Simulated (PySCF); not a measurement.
Computed with delta-SCF UKS SCAN, pcX-2 on the ionised atom, pcseg-1 elsewhere, spin-free X2C in PySCF. Geometries: PBE0-D3(BJ)/def2-SVP; isolated species, one conformer each. Kα1 is taken as the energy difference of the 1s-hole and 2p3/2-hole states at the ground state's geometry. The 2p values add to the ΔSCF energy of one spin-free hole a correction within the shell (spin–orbit coupling, ligand field).

```json
{"site": "Si6 in `[CH3:1][NH:2][SiH2:3]/[CH:4]=[CH:5]/[SiH3:6]`", "Si 2p3/2 (eV)": "106.60"}
{"site": "Si4 in `[CH3:1][CH:2]([CH3:3])[SiH2:4][SiH2:5][Cl:6]`", "Si 2p3/2 (eV)": "106.31"}
{"site": "Si6 in `[NH2:1][Si@H:2]1[CH2:3][CH2:4][CH2:5][SiH2:6]1`", "Si 2p3/2 (eV)": "105.86"}
```

Task: What are the Si 1s binding energies, and the Kα1 emission energies that follow?

Result: 
```json
{"site": "Si6 in `[NH2:1][Si@H:2]1[CH2:3][CH2:4][CH2:5][SiH2:6]1`", "bonded to": "C, 2 H and Si", "1s (eV)": "1845.54", "2p3/2 (eV)": "105.86", "Kα1 = 1s − 2p3/2 (eV)": "1739.68"}
{"site": "Si4 in `[CH3:1][CH:2]([CH3:3])[SiH2:4][SiH2:5][Cl:6]`", "bonded to": "C, 2 H and Si", "1s (eV)": "1846.00", "2p3/2 (eV)": "106.31", "Kα1 = 1s − 2p3/2 (eV)": "1739.69"}
{"site": "Si6 in `[CH3:1][NH:2][SiH2:3]/[CH:4]=[CH:5]/[SiH3:6]`", "bonded to": "C and 3 H", "1s (eV)": "1846.35", "2p3/2 (eV)": "106.60", "Kα1 = 1s − 2p3/2 (eV)": "1739.75"}
```

Ranges: 1s 0.81 eV, 2p3/2 0.74 eV, Kα1 0.07 eV.

Timing: 3 timed runs behind this (inputs of 17 atoms) needed 63 s to 3 min of wall time each, on one thread of Arm Neoverse V1 (where recorded). Some hosts were shared with other jobs, which can slow a run.
